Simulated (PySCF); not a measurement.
Molfile (atoms numbered from 1):
```
C8H16GaN
     RDKit          3D

 26 27  0  0  0  0  0  0  0  0999 V2000
   -3.2678   -0.5903   -0.0042 C   0  0  0  0  0  0  0  0  0  0  0  0
   -3.0848    0.3619   -1.2061 C   0  0  0  0  0  0  0  0  0  0  0  0
   -1.8561    1.2122   -0.8347 C   0  0  0  0  0  0  0  0  0  0  0  0
   -1.1311    0.4063    0.1237 N   0  0  0  0  0  0  0  0  0  0  0  0
    0.6595    0.1056    0.1814 Ga  0  0  0  0  0  3  0  0  0  0  0  0
    2.1526    0.7672   -0.9408 C   0  0  0  0  0  0  0  0  0  0  0  0
    3.3468    0.3402   -0.0722 C   0  0  0  0  0  0  0  0  0  0  0  0
    3.0912   -1.0129    0.6190 C   0  0  0  0  0  0  0  0  0  0  0  0
    1.7620   -1.0111    1.3906 C   0  0  0  0  0  0  0  0  0  0  0  0
   -2.1412   -0.1963    0.9665 C   0  0  0  0  0  0  0  0  0  0  0  0
   -4.2605   -0.5019    0.4619 H   0  0  0  0  0  0  0  0  0  0  0  0
   -3.1492   -1.6375   -0.3200 H   0  0  0  0  0  0  0  0  0  0  0  0
   -2.8918   -0.2093   -2.1263 H   0  0  0  0  0  0  0  0  0  0  0  0
   -3.9713    0.9864   -1.3918 H   0  0  0  0  0  0  0  0  0  0  0  0
   -2.1917    2.1653   -0.3747 H   0  0  0  0  0  0  0  0  0  0  0  0
   -1.2299    1.4755   -1.7009 H   0  0  0  0  0  0  0  0  0  0  0  0
    2.1510    1.8432   -1.1684 H   0  0  0  0  0  0  0  0  0  0  0  0
    2.1579    0.2340   -1.9081 H   0  0  0  0  0  0  0  0  0  0  0  0
    3.5141    1.1022    0.7113 H   0  0  0  0  0  0  0  0  0  0  0  0
    4.2844    0.2923   -0.6526 H   0  0  0  0  0  0  0  0  0  0  0  0
    3.9463   -1.2683    1.2683 H   0  0  0  0  0  0  0  0  0  0  0  0
    3.0564   -1.7977   -0.1591 H   0  0  0  0  0  0  0  0  0  0  0  0
    1.3834   -2.0234    1.5956 H   0  0  0  0  0  0  0  0  0  0  0  0
    1.8729   -0.5080    2.3676 H   0  0  0  0  0  0  0  0  0  0  0  0
   -1.7399   -1.0472    1.5381 H   0  0  0  0  0  0  0  0  0  0  0  0
   -2.5280    0.5373    1.7049 H   0  0  0  0  0  0  0  0  0  0  0  0
  1  2  1  0
  2  3  1  0
  3  4  1  0
  4  5  1  0
  5  6  1  0
  6  7  1  0
  7  8  1  0
  8  9  1  0
  4 10  1  0
 10  1  1  0
  9  5  1  0
  1 11  1  0
  1 12  1  0
  2 13  1  0
  2 14  1  0
  3 15  1  0
  3 16  1  0
  6 17  1  0
  6 18  1  0
  7 19  1  0
  7 20  1  0
  8 21  1  0
  8 22  1  0
  9 23  1  0
  9 24  1  0
 10 25  1  0
 10 26  1  0
M  END
```

Geometry: PBE0-D3(BJ)/def2-SVP; GIAO absolute shieldings from PySCF 2.14.0 with density-fitted response routines, gas phase, non-relativistic, averaged over equivalent atoms.

At PBE0/pcSseg-1 (274 basis functions, 99 s wall time on 1 thread of an Arm Neoverse V1, shared host):
```
          atoms  σ (ppm)
         C3/C10    129.7
          C7/C8    154.6
          C1/C2    157.2
          C6/C9    178.0
             N4    145.9
            Ga5   1167.2
H15/H16/H25/H26    28.01
H19/H20/H21/H22    29.71
H11/H12/H13/H14    29.75
H17/H18/H23/H24    31.00
```

**Question.** Predict the values at PBE/pcSseg-1 on the same geometry.

**Answer.** 
```tsv
atoms	σ at PBE/pcSseg-1	change
C3/C10	122.9	-6.8
C7/C8	148.3	-6.3
C1/C2	151.9	-5.3
C6/C9	171.1	-6.9
N4	124.9	-21.0
Ga5	1093.7	-73.5
H15/H16/H25/H26	27.75	-0.26
H19/H20/H21/H22	29.53	-0.18
H11/H12/H13/H14	29.62	-0.13
H17/H18/H23/H24	30.80	-0.20
```

The largest change is at Ga5 (Ga bonded to 2 C, N, in a 5-membered ring). Cost: 274 basis functions, 110 s wall time on 1 thread of an Arm Neoverse V1, shared host. The order of the carbon signals is the same at both levels.

Relativistic effects, spin–orbit coupling among them, are left out; they matter for Ga and for the light atoms bonded to it.
